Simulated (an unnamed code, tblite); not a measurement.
Removing an electron: Al(OMe)3 (C3H9AlO3). Charge 0, multiplicity 1. Geometry: PBE0-D4/def2-SVP. The unnamed code, gas phase; energy differences of separate SCF runs; the oxidised species was run as a doublet alone.

```xyz
16

Al    0.002    0.001    0.000
O     1.375    0.958   -0.205
C     2.271    1.266   -1.220
H     2.017    0.783   -2.182
H     3.294    0.950   -0.948
H     2.302    2.357   -1.394
O    -0.775   -0.051    1.495
C    -0.626    0.510    2.756
H     0.248    1.184    2.829
H    -0.503   -0.278    3.522
H    -1.522    1.095    3.032
O    -0.594   -0.903   -1.291
C    -1.646   -1.776   -1.536
H    -1.268   -2.754   -1.886
H    -2.307   -1.380   -2.328
H    -2.271   -1.961   -0.643
```

The xTB rows come from tblite. Correlated methods freeze 11 core orbitals. The rows differ in basis, and correlated rows in double-zeta sets carry the largest basis error. In CCSD on the charge 1 doublet the largest single amplitude is 0.31, so its Hartree–Fock determinant may place the open shell otherwise than the density functionals do.

```
            level  −HOMO (eV)  vertical IE (eV)  −LUMO (eV)  HOMO–LUMO gap (eV)
         GFN1-xTB       12.03             14.53        7.00                5.03
         GFN2-xTB       11.41             13.78        6.98                4.43
      HF/def2-SVP           –              9.42           –                   –
PBE0-D4/def2-TZVP        7.87              9.70        0.20                7.67
 B2PLYP/def2-TZVP           –             10.12           –                   –
     MP2/def2-SVP           –             10.62           –                   –
    CCSD/def2-SVP           –             10.23           –                   –
 CCSD(T)/def2-SVP           –             10.18           –                   –
```

Run but left out: PBE-D4/def2-TZVP (charge +1 doublet: an occupied level 0.16 eV above an empty one).  Raw xTB energy differences between charge states are shifted by several eV; the methods need an empirical correction for them.

Cost: timed runs behind this (inputs of 16 atoms), on AMD EPYC 7R13: CCSD(T)/def2-SVP single point in the unnamed code (2 runs), 2.4 to 3.7 s each on one NVIDIA H100 GPU, with 2 threads; PBE0-D4/def2-TZVP single point in the unnamed code (2 runs), 3.8 to 3.9 s each on one NVIDIA H100 GPU, with 2 threads. The hosts and some GPUs were shared with other jobs. The unnamed code was a development build.
